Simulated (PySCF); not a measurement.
Delta-SCF ions had no search for a lower state. Excitations are Tamm–Dancoff values on a coarser integration grid. The basis has no diffuse functions, so Rydberg states are missing or too high.

**C8H7B, SMILES `B1C=Cc2ccccc21` (charge 0, multiplicity 1)**

These are PBE-D3(BJ)/def2-TZVP // PBE0-D3(BJ)/def2-SVP (PySCF) values and carry that method's errors.

```
Quantity                                                           Value
------------------------------------------------  ----------------------
HOMO                                                            -5.63 eV
dipole moment                                                     1.41 D
HOMO–LUMO gap                                                    2.11 eV
LUMO                                                            -3.52 eV
S1 excitation (TDA)                                              2.47 eV
S1 oscillator strength                                             0.005
T1 excitation (TDA)                                              1.81 eV
S1–T1 gap (TDA)                                                  0.66 eV
vertical ionisation energy (Delta-SCF)                           8.19 eV
adiabatic ionisation energy (no zero-point term)                 8.05 eV
hole reorganisation energy (four-point)                         0.275 eV
total energy                                                -333.5697 Ha
cost                                              roughly 7 core-minutes
```

```xyz
16

B      1.5179    -1.5083     0.0187
C      2.5473    -0.3354    -0.1158
C      1.8385     0.8183    -0.1549
C      0.3740     0.5926    -0.0597
C     -0.6510     1.5189    -0.0657
C     -1.9791     1.0552     0.0367
C     -2.2506    -0.3004     0.1418
C     -1.1952    -1.2360     0.1471
C      0.1138    -0.7972     0.0467
H      1.7405    -2.6930     0.0856
H      3.6373    -0.3582    -0.1723
H      2.2579     1.8268    -0.2441
H     -0.4466     2.5898    -0.1485
H     -2.8017     1.7747     0.0333
H     -3.2847    -0.6439     0.2209
H     -1.4184    -2.3037     0.2302
```
